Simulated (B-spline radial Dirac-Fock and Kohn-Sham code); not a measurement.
## Ionisation of each subshell: Md²⁰⁺

System: Md²⁰⁺ in the configuration 1s2 2s2 2p6 3s2 3p6 3d10 4s2 4p6 4d10 4f14 5s2 5p6 5d10 5f1 6s2; nuclear rms radius 5.8921 fm (A = 258).

The computed values come from a radial finite-basis atomic code: Dirac-Fock (average of configuration) total-energy differences with a finite nucleus, the Breit interaction including its frequency dependence, and self-energy and vacuum-polarisation corrections. Correlation and solid-state effects are left out. Energies are counted from the vacuum level.

All terms are in eV, carry their sign (relaxation lowers the binding energy) and add up to the binding energy; ⟨r⟩ is the mean radius of the orbital in the initial state.

```
subshell  −ε (Koopmans)  relaxation    Gaunt  retardation      QED  binding energy  ⟨r⟩ (bohr)
      1s       147133.9     -104.82  -741.37        72.29  -358.91        146001.1       0.012
      2s        29088.6      -58.67   -95.40         7.76   -63.28         28879.0       0.049
   2p1/2        28137.6      -65.36  -159.19        13.80    -8.17         27918.7       0.039
   2p3/2        21974.4      -57.01   -95.25        23.99    -8.93         21837.2       0.050
      3s         7993.4      -29.82   -19.89         1.72   -14.78          7930.6       0.127
   3p1/2         7557.0      -31.71   -32.61         2.24    -2.35          7492.6       0.119
   3p3/2         6089.5      -27.25   -19.01         5.04    -2.49          6045.7       0.139
   3d3/2         5418.3      -31.28   -14.43         1.47     0.97          5375.0       0.120
   3d5/2         5140.6      -29.88   -10.26         1.60     0.31          5102.3       0.126
      4s         2525.1      -10.79    -4.99         0.45    -4.06          2505.7       0.274
   4p1/2         2320.9      -11.09    -8.18         0.54    -0.54          2301.6       0.271
   4p3/2         1914.3       -8.99    -4.34         1.29    -0.61          1901.7       0.308
   4d3/2         1594.9       -9.46    -2.72         0.24     0.31          1583.3       0.302
   4d5/2         1522.6       -8.88    -1.68         0.29     0.14          1512.5       0.312
   4f5/2         1101.6      -10.06    -0.28        -0.08     0.31          1091.5       0.295
   4f7/2         1081.6       -9.75     0.20        -0.07     0.24          1072.2       0.300
      5s          934.1       -2.33    -1.36         0.12    -1.12           929.4       0.550
   5p1/2          844.5       -2.28    -2.14         0.14    -0.11           840.1       0.564
   5p3/2          732.5       -1.68    -1.10         0.35    -0.14           729.9       0.631
   5d3/2          595.1       -1.53    -0.56         0.05     0.10           593.1       0.668
   5d5/2          577.0       -1.38    -0.32         0.07     0.06           575.4       0.688
      5f          422.7       -0.95     0.09        -0.01     0.08           421.9       0.777
      6s          438.0       -0.36    -0.46         0.04    -0.38           436.9       1.011
```

For the deepest level, K (1s), the Breit terms make up -0.458 % of the binding energy, QED -0.246 % and orbital relaxation -0.072 %.

Going to the tabulated ground configuration of the next ion removes an electron from O6,7 (5f), computed at 421.9 eV. NIST lists 438 ± 22 eV as the ionisation energy of this species (theoretical), +16.07 eV from the computed value, within the stated uncertainty.
